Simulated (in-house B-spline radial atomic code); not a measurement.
A calculation on Md5+: its settings, and results tabulated from the run. Method: Dirac-Kohn-Sham CAM-B3LYP, spherical fractional occupations, exact exchange averaged over the configuration, Fermi nucleus of rms radius 5.89206 fm. Calculated with a radial B-spline atomic code at the basis-set limit.

Command:
```bash
python run_scf.py task.json out
```
Settings (nuclear radius in fm, mass in u):
```
Z                101
configuration    [Rn] 5f10
hamiltonian      dirac
method           camb3lyp
spin_polarised   False
nucleus          fermi
rms_radius       5.89206
atomic_mass      258.09843
speed_of_light   137.035999084
exact_exchange   averaged over the configuration
```

Output (hartree, bohr):
```
 radial grid: 70 intervals, B-splines of order 8, outer radius 33.6842 bohr

 iter        energy (Eh)    residual
    1      -35774.190848    2.35e+00
    2      -35792.086368    7.71e-01
    3      -35804.356109    1.98e-01
    4      -35804.988542    6.64e-02
    5      -35805.052022    2.70e-02
    6      -35805.060538    3.91e-03
    7      -35805.060660    1.84e-03
    8      -35805.060769    1.94e-04
    9      -35805.060770    9.21e-06
   10      -35805.060770    8.02e-07

 total energy                    -35805.06077
 kinetic                           46411.6563
 electron-nucleus                 -94585.1802
 Hartree                           12936.8230
 exact exchange                     -112.3845
 exchange-correlation               -455.9753

 first-order corrections (not in the total)
   Gaunt                            59.4840
   retardation                      -6.1913
   frequency dependence             -1.5688
   self-energy                      51.6424
   Uehling                         -15.0544
   Wichmann-Kroll                    0.8818
   recoil                            0.0409

 orbital      occ     eigenvalue          <r>       <r^2>       <1/r>     <1/r^2>       r_max    small
 1s1/2      2.000     -5366.0189    0.0118134 0.000198968     146.376     63629.3    0.006779  1.59e-01
 2s1/2      2.000     -1043.2197    0.0486529  0.00288139     37.8904     11105.1     0.04183  3.82e-02
 2p1/2      2.000     -1010.6269    0.0387784  0.00193501     37.9726     3707.88     0.02892  3.85e-02
 2p3/2      4.000      -784.2386    0.0503103    0.003089     25.4137     890.854     0.03909  3.11e-02
 3s1/2      2.000      -273.4999     0.127339    0.018736     13.6113     2673.27      0.1188  1.33e-02
 3p1/2      2.000      -258.2540     0.118839   0.0166316     13.5447     935.303      0.1092  1.33e-02
 3p3/2      4.000      -204.7437     0.139429   0.0226394     10.2083     228.421      0.1292  1.11e-02
 3d3/2      4.000      -180.8345     0.119578    0.016789     10.1084     129.458     0.09856  1.10e-02
 3d5/2      6.000      -170.6477     0.125473   0.0183575     9.50795     111.276      0.1037  1.05e-02
 4s1/2      2.000       -75.5251     0.274521   0.0852651     5.83638      754.82      0.2633  5.00e-03
 4p1/2      2.000       -68.3783     0.271229   0.0839328     5.73359     262.462      0.2583  4.90e-03
 4p3/2      4.000       -53.7519     0.310108    0.109273      4.5973     65.4042      0.2957  4.08e-03
 4d3/2      4.000       -42.4844     0.303523    0.106119     4.42425     35.8573      0.2823  3.85e-03
 4d5/2      6.000       -39.9002     0.314615     0.11378     4.21219     30.9048      0.2926  3.66e-03
 5s1/2      2.000       -19.5396     0.556736    0.346719     2.65255     210.231      0.5345  1.75e-03
 5p1/2      2.000       -16.5428     0.572403    0.368148     2.54307     70.4354      0.5446  1.64e-03
 5p3/2      4.000       -12.7072     0.652706     0.47822     2.10997     17.7746      0.6183  1.33e-03
 4f5/2      6.000       -25.0523     0.296888    0.102346     3.97476     19.0308      0.2437  3.32e-03
 4f7/2      8.000       -24.3316     0.302167    0.105862     3.89532     18.1909      0.2481  3.24e-03
 5d3/2      4.000        -8.2908     0.709841    0.571779     1.89501     8.78561      0.6524  1.11e-03
 5d5/2      6.000        -7.7168     0.736634    0.615621     1.81025     7.55117      0.6753  1.04e-03
 6s1/2      2.000        -4.7527      1.19148     1.58207     1.13905     45.7585       1.105  4.56e-04
 6p1/2      2.000        -3.7696      1.29345     1.87073     1.03703      13.835       1.181  3.87e-04
 6p3/2      4.000        -3.0551      1.50409     2.52518    0.861671     3.38958       1.368  2.88e-04
 5f5/2      4.286        -2.7948       0.9573      1.0815     1.36612     3.19327      0.7812  6.31e-04
 5f7/2      5.714        -2.7021     0.979912     1.13413     1.33255     3.01484      0.7963  6.05e-04
```

Run time, properties included: 8.2 s on 1 thread of Intel(R) Xeon(R) 6975P-C (shared host).

For the Dirac Hamiltonian the kinetic term is c α·p + (β - 1)c².
